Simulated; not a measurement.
`[CH3][Mo](=[NH])(=[NH])[Cl]` and `[NH]=[Mo](=[NH])([NH2])[Cl]` differ in one atom or group.

PBE0-D4/def2-TZVP geometries, multiplicity 1. Each molecule was computed in one conformer, which needn't be the lowest.

Elements past krypton have def2 core potentials.

| property | `[CH3][Mo](=[NH])(=[NH])[Cl]` |
| --- | --- |
| HOMO–LUMO gap (PBE/def2-TZVPP) / eV | 3.67 |
| HOMO–LUMO gap (ωB97M-V/def2-TZVPP) / eV | 10.02 |
| size of the dipole moment (ωB97M-V/def2-TZVPP) / D | 2.75 |
| HOMO energy (PBE/def2-TZVPP) / eV | -6.71 |
| HOMO–LUMO gap (B3LYP/def2-TZVPP) / eV | 5.30 |
| HOMO–LUMO gap (PBE0/def2-TZVPP) / eV | 5.76 |

Problem. Give the same properties after the change, and the shifts. (Best estimate.)

Solution. The program gave:
| property | `[NH]=[Mo](=[NH])([NH2])[Cl]` | shift |
| --- | --- | --- |
| HOMO–LUMO gap (PBE/def2-TZVPP) / eV | 4.05 | 0.38 |
| HOMO–LUMO gap (ωB97M-V/def2-TZVPP) / eV | 10.30 | 0.28 |
| size of the dipole moment (ωB97M-V/def2-TZVPP) / D | 3.66 | 0.91 |
| HOMO energy (PBE/def2-TZVPP) / eV | -6.40 | 0.31 |
| HOMO–LUMO gap (B3LYP/def2-TZVPP) / eV | 5.61 | 0.31 |
| HOMO–LUMO gap (PBE0/def2-TZVPP) / eV | 6.06 | 0.30 |

With PBE0 the HOMO rises by 0.34 eV and the LUMO rises by 0.64 eV, so the gap widens by about 0.30 eV. PBE moves the HOMO by 0.31 eV and ωB97M-V by 0.36 eV. The zero-point energy changes by -26.4 kJ/mol with -3 modes. Dipoles are sizes alone; their direction can turn.

B3LYP here is the variant with VWN-RPA as its local correlation; programs differ in this.

Positive LUMOs are unbound, so they and the gaps depend on the basis.

Wall times of runs on species here (9 to 10 atoms): PBE0-D4/def2-TZVPP single point (2 runs), 2 to 2.7 s each; B97M-V/def2-TZVPP single point (2 runs), 5 to 7.5 s each; wB97M-V/def2-TZVPP single point (2 runs), 7 to 10 s each; PBE0-D4/def2-TZVP relaxation (2 runs), 16 to 23 s each; PBE0-D4/def2-TZVP vibrational analysis (2 runs), 87 s to 1.9 min each. They ran on 4 threads of Intel Xeon 6975P-C (where recorded). Some hosts were shared, and the program was a development build.
